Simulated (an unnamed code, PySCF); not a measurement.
Gas-phase reaction (SMILES): CB(C)N [[amino(methyl)boranyl]methane] + 2 B (BH3) -> 2 BC (CH5B) [methylborane] + BN (BNH4); bond separation energy.

Geometries: B3LYP-D3(BJ)/def2-TZVP minima from the unnamed code, one conformer each, not searched for the lowest. Cores are frozen in the correlated levels unless marked. Spin-orbit coupling is left out. No relativistic terms. CBS marks a two-point X^-3 extrapolation of the correlation energy; Hartree-Fock from the larger set. The bracket is a focal-point correction in the basis named. Thermal terms are rigid-rotor harmonic-oscillator values from B3LYP-D3(BJ) frequencies (unnamed code or PySCF) at 298.15 K and 1 atm. 1 Eh = 627.5095 kcal/mol.

```csv
species,"E, RI-MP2/CBS(aug-cc-pVTZ,aug-cc-pVQZ)+[CCSD(T)-MP2]/aug-cc-pVTZ (unnamed code) (Eh)","E, wB97X-V/def2-TZVPD (unnamed code) (Eh)",H - E (Eh),G - E (Eh)
CB(C)N,-160.48757,-160.71039,0.11171,0.07648
B (BH3),-26.55177,-26.60537,0.03008,0.00872
BC (CH5B),-65.83177,-65.94229,0.06039,0.03227
BN (BNH4),-81.93389,-82.04400,0.05211,0.02622
```

Task: Work out ΔE and ΔH, ΔG, ΔS and the equilibrium constant at 298.15 K at the first level, then ΔH at the second.

Result: 
1. ΔE = [2×(-65.83177) + (-81.93389)] - [(-160.48757) + 2×(-26.55177)] = -0.00632 Eh = -4.0 kcal/mol at RI-MP2/CBS(aug-cc-pVTZ,aug-cc-pVQZ)+[CCSD(T)-MP2]/aug-cc-pVTZ.
2. The terms H - E add up to 0.00102 Eh, so ΔH = (-0.00632 + (0.00102))×627.5095 = -3.3 kcal/mol.
3. The terms G - E add up to -0.00316 Eh, so ΔG = -5.9 kcal/mol, and ΔS = (0.00102 - (-0.00316))×627509.5/298.15 = 8.8 cal/(mol K).
4. log10 K = -ΔG/(RT ln 10) = 4.3, with RT ln 10 = 1.3642 kcal/mol.
5. At wB97X-V/def2-TZVPD the same steps give ΔE = -4.7 and ΔH = -4.0 kcal/mol, a shift of -0.7 from the first level.
6. These values are not checked against measurement here, since the tables used lack a sound gas-phase enthalpy of formation for at least one species.
